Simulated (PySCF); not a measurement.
This PySCF input asks for the NMR shieldings of `CCC/C=C\[C@@H](F)[BH2-][PH3+]`, C$_{6}$H$_{15}$BFP; the geometry comes from GFN2-xTB.

```python
import basis_set_exchange as bse
import numpy as np
from pyscf import gto, dft
from pyscf.prop import nmr

atoms = """
C     3.387004    0.078179   -0.345343
C     2.201310    0.332625    0.576733
C     0.996335    0.928873   -0.164333
C     0.480388   -0.000398   -1.223064
C    -0.417643   -0.969234   -1.093183
C    -1.258502   -1.373632    0.067501
F    -0.804577   -0.801357    1.277008
B    -2.837934   -0.916989   -0.103799
P    -2.772365    0.909125    0.487134
H     3.129359   -0.652493   -1.108288
H     4.233501   -0.303611    0.221547
H     3.692813    0.999785   -0.837877
H     1.893863   -0.602945    1.046019
H     2.500794    1.022369    1.370008
H     1.297235    1.870562   -0.632295
H     0.220215    1.147888    0.572064
H     0.949240    0.119078   -2.191809
H    -0.652829   -1.571473   -1.962466
H    -1.153465   -2.454904    0.217163
H    -3.566263   -1.472029    0.657625
H    -3.228874   -0.916033   -1.226180
H    -1.983620    1.819335   -0.186128
H    -3.947946    1.639313    0.482744
H    -2.369774    1.187731    1.773707
"""
names = dict.fromkeys(["C", "F", "B", "P", "H"], "pcSseg-1")
basis = {el: gto.basis.parse(bse.get_basis(n, elements=[el], fmt="nwchem")) for el, n in names.items()}
mol = gto.M(atom=atoms, basis=basis, charge=0, verbose=0)
mf = dft.RKS(mol, xc="PBE0")
mf.grids.level = 2
mf.grids.alignment = dft.numint.BLKSIZE   # the property module wants whole blocks of grid points
mf.conv_tol = 1e-9
mf.kernel()

calc = nmr.RKS(mf)   # GIAO
C = mf.mo_coeff
Co = C[:, mf.mo_occ > 0]
resp = mf.gen_response(singlet=True, hermi=2)
def vind(x):   # induced exchange potential for any number of trial vectors
    d = np.einsum("pi,xij,qj->xpq", C, 2 * x.reshape(-1, C.shape[1], Co.shape[1]), Co, optimize=True)
    return np.einsum("xpq,pi,qj->xij", resp(d - d.transpose(0, 2, 1)), C, Co, optimize=True).ravel()
mo1, _ = nmr.rhf.solve_mo1(calc, with_cphf=vind)
sigma = calc.kernel(mo1)
for i, s in enumerate(sigma):   # ppm
    w = np.linalg.eigvalsh((s + s.T) / 2)
    print("%2d %-2s iso %8.1f  s11 %8.1f  s22 %8.1f  s33 %8.1f" % (i, mol.atom_pure_symbol(i), w.mean(), *w))
```

Q: What does it print?

A: 
```
 0 C  iso    172.3  s11    158.1  s22    172.9  s33    185.8
 1 C  iso    156.1  s11    144.5  s22    153.1  s33    170.8
 2 C  iso    152.1  s11    140.8  s22    152.8  s33    162.6
 3 C  iso     58.6  s11    -50.1  s22     64.7  s33    161.2
 4 C  iso     43.1  s11    -71.2  s22     60.0  s33    140.3
 5 C  iso     87.7  s11     45.9  s22     69.9  s33    147.5
 6 F  iso    386.5  s11    341.3  s22    391.9  s33    426.2
 7 B  iso    138.8  s11    126.1  s22    136.8  s33    153.4
 8 P  iso    489.1  s11    463.9  s22    473.6  s33    529.7
 9 H  iso     30.4  s11     25.4  s22     30.7  s33     35.0
10 H  iso     30.6  s11     25.9  s22     27.8  s33     38.2
11 H  iso     31.1  s11     27.1  s22     29.0  s33     37.3
12 H  iso     30.1  s11     24.9  s22     30.9  s33     34.6
13 H  iso     30.2  s11     24.9  s22     29.3  s33     36.3
14 H  iso     30.2  s11     26.7  s22     29.0  s33     34.9
15 H  iso     29.1  s11     24.1  s22     27.7  s33     35.4
16 H  iso     26.0  s11     23.8  s22     25.7  s33     28.5
17 H  iso     26.0  s11     23.8  s22     25.9  s33     28.3
18 H  iso     25.9  s11     23.6  s22     24.5  s33     29.5
19 H  iso     29.6  s11     26.0  s22     28.5  s33     34.4
20 H  iso     30.3  s11     27.0  s22     29.1  s33     35.0
21 H  iso     27.9  s11     22.7  s22     27.0  s33     34.0
22 H  iso     28.3  s11     24.0  s22     24.2  s33     36.5
23 H  iso     27.8  s11     23.0  s22     26.1  s33     34.2
```

These numbers come from an equivalent density-fitted implementation of the same equations, which agrees with the script to about 0.01 ppm for H and up to a few tenths of a ppm for heavy atoms, so last digits may differ.

Size and cost of the density-fitted run: 235 basis functions, 110 s wall time on 1 thread of an Arm Neoverse N1, shared host; peak memory 1.1 GiB.
